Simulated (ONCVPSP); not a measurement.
# Pu ONCV: all-electron and pseudo phase curves

- Element: Pu (Z = 94)
- Generator: ONCVPSP 4.0.1
- Type: optimised norm-conserving Vanderbilt (ONCV)
- Functional: PBEsol
- Relativity: scalar-relativistic
- Frozen core: [Xe] 4f14 5d10
- Valence charge: 16
- Reference configuration: 5f6 6s2 6p6 6d1 7s1
- Partial waves: 6s+7s: rc 1.85 bohr, ncon 4, nbas 8, qcut 5.5 1/bohr, 2 projectors; 6p: rc 2.65 bohr, ncon 5, nbas 8, qcut 5.7 1/bohr, 1 projector; 6d: rc 4.00 bohr, ncon 4, nbas 9, qcut 3.1 1/bohr, 2 projectors, debl 2.7 Ha; 5f: rc 1.15 bohr, ncon 5, nbas 8, qcut 10.5 1/bohr, local
- Local potential: the f channel
- Core correction: Teter function, fcfact 5, rcfact 1.5

The phase is arctan(r·R′/R) of the radial function R(r), unwrapped; energies in Ha, scanned from -3 to 5 Ha. A pole is an energy at which the radial function vanishes at the test radius. The pseudo phase is shifted by a multiple of π to meet the all-electron one at the reference energy, and phase errors are pseudo minus all-electron; the curves can meet again beyond the range given. Levels narrower than the energy grid can be missing from the lists of poles. n/a: not evaluated, since a narrow level or a reset projector energy made the automatic matching unsafe.

**Question.** For each channel, where are the poles, and over which energies does the pseudopotential scatter like the atom?

**Answer.**

```json
{"channel": "s", "radius (bohr)": "1.87", "reference energy (Ha)": "-0.14", "poles, all-electron": "-0.87", "poles, pseudo": "-0.87", "unbroken range about the reference energy with phases within 0.05 rad": "below 2.6", "phase error 1 Ha above the reference energy (rad)": "-0.000"}
{"channel": "p", "radius (bohr)": "2.70", "reference energy (Ha)": "-0.81", "poles, all-electron": "-0.58, 3.10", "poles, pseudo": "-0.58, 2.50", "unbroken range about the reference energy with phases within 0.05 rad": "below 0.4", "phase error 1 Ha above the reference energy (rad)": "-0.021"}
{"channel": "d", "radius (bohr)": "4.05", "reference energy (Ha)": "-0.04", "poles, all-electron": "0.12, 1.51, 3.78", "poles, pseudo": "0.13, 1.60, 3.89", "unbroken range about the reference energy with phases within 0.05 rad": "n/a", "phase error 1 Ha above the reference energy (rad)": "n/a"}
{"channel": "f", "radius (bohr)": "1.17", "reference energy (Ha)": "-0.06", "poles, all-electron": "3.64", "poles, pseudo": "3.71", "unbroken range about the reference energy with phases within 0.05 rad": "the whole range", "phase error 1 Ha above the reference energy (rad)": "+0.001"}
```

Note: ghosts flagged at negative energy: s at -505.8 eV, p at -163.0 eV, d at -67.8 eV; GHOST(+) flagged for s at 190.3 eV. A true bound ghost makes a file unfit for plane-wave use.

Phases in the s channel:

```json
{"E (Ha)": "-2.98", "all-electron": "0.783", "pseudo": "0.783"}
{"E (Ha)": "-2.76", "all-electron": "0.499", "pseudo": "0.499"}
{"E (Ha)": "-2.54", "all-electron": "0.010", "pseudo": "0.010"}
{"E (Ha)": "-2.32", "all-electron": "-0.574", "pseudo": "-0.574"}
{"E (Ha)": "-2.10", "all-electron": "-0.979", "pseudo": "-0.979"}
{"E (Ha)": "-1.88", "all-electron": "-1.208", "pseudo": "-1.208"}
{"E (Ha)": "-1.66", "all-electron": "-1.344", "pseudo": "-1.344"}
{"E (Ha)": "-1.44", "all-electron": "-1.433", "pseudo": "-1.433"}
{"E (Ha)": "-1.22", "all-electron": "-1.497", "pseudo": "-1.497"}
{"E (Ha)": "-1.00", "all-electron": "-1.546", "pseudo": "-1.546"}
{"E (Ha)": "-0.78", "all-electron": "-1.586", "pseudo": "-1.586"}
{"E (Ha)": "-0.56", "all-electron": "-1.621", "pseudo": "-1.621"}
{"E (Ha)": "-0.34", "all-electron": "-1.652", "pseudo": "-1.652"}
{"E (Ha)": "-0.12", "all-electron": "-1.681", "pseudo": "-1.681"}
{"E (Ha)": "0.10", "all-electron": "-1.710", "pseudo": "-1.710"}
{"E (Ha)": "0.32", "all-electron": "-1.740", "pseudo": "-1.740"}
{"E (Ha)": "0.54", "all-electron": "-1.773", "pseudo": "-1.773"}
{"E (Ha)": "0.76", "all-electron": "-1.808", "pseudo": "-1.808"}
{"E (Ha)": "0.98", "all-electron": "-1.849", "pseudo": "-1.850"}
{"E (Ha)": "1.20", "all-electron": "-1.899", "pseudo": "-1.900"}
{"E (Ha)": "1.42", "all-electron": "-1.962", "pseudo": "-1.963"}
{"E (Ha)": "1.64", "all-electron": "-2.044", "pseudo": "-2.046"}
{"E (Ha)": "1.86", "all-electron": "-2.158", "pseudo": "-2.163"}
{"E (Ha)": "2.08", "all-electron": "-2.324", "pseudo": "-2.335"}
{"E (Ha)": "2.30", "all-electron": "-2.575", "pseudo": "-2.598"}
{"E (Ha)": "2.52", "all-electron": "-2.938", "pseudo": "-2.981"}
{"E (Ha)": "2.74", "all-electron": "-3.367", "pseudo": "-3.421"}
{"E (Ha)": "2.96", "all-electron": "-3.734", "pseudo": "-3.786"}
{"E (Ha)": "3.18", "all-electron": "-3.989", "pseudo": "-4.032"}
{"E (Ha)": "3.40", "all-electron": "-4.156", "pseudo": "-4.193"}
{"E (Ha)": "3.62", "all-electron": "-4.270", "pseudo": "-4.302"}
{"E (Ha)": "3.84", "all-electron": "-4.350", "pseudo": "-4.380"}
{"E (Ha)": "4.06", "all-electron": "-4.410", "pseudo": "-4.439"}
{"E (Ha)": "4.28", "all-electron": "-4.456", "pseudo": "-4.484"}
{"E (Ha)": "4.50", "all-electron": "-4.493", "pseudo": "-4.522"}
{"E (Ha)": "4.72", "all-electron": "-4.523", "pseudo": "-4.553"}
{"E (Ha)": "4.94", "all-electron": "-4.548", "pseudo": "-4.580"}
```

The phases are scanned on a grid, which can step over a narrow ghost, so a range of agreement may be shorter than given.

The ONCVPSP run behind this took 7 s of wall time on one thread (processor not recorded).
